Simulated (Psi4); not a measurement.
CuF, charge -1, doublet, geometry from GFN2-xTB (such geometries of metal compounds can be far from the true shape) (the multiplicity is a formal guess) (a gas-phase anion, which may not be bound at this level).

The Psi4 input:
```
memory 2 GB

molecule {
-1 2
  Cu   -0.00000000   -0.00000000   -0.36514890
  F     0.00000000    0.00000000    1.17659091
}

set basis def2-tzvpp
set reference uks

energy('tpss')
print_variables()
```

Question: Estimate the <S^2> that TPSS/def2-TZVPP (Psi4) returns for this input.

Answer: 0.755

Question: Give the number of basis functions at the level TPSS/def2-TZVPP.

Answer: 95

Question: What is the computed total energy (TPSS/def2-TZVPP)?

Answer: -1740.4456 Eh

Question: Give the nuclear repulsion energy at the level TPSS/def2-TZVPP.

Answer: 89.5840 Eh

A gas-phase anion may not be bound at this level; its values then depend on the basis.

These values belong to the state on which the SCF converged, which isn't shown to be the lowest.
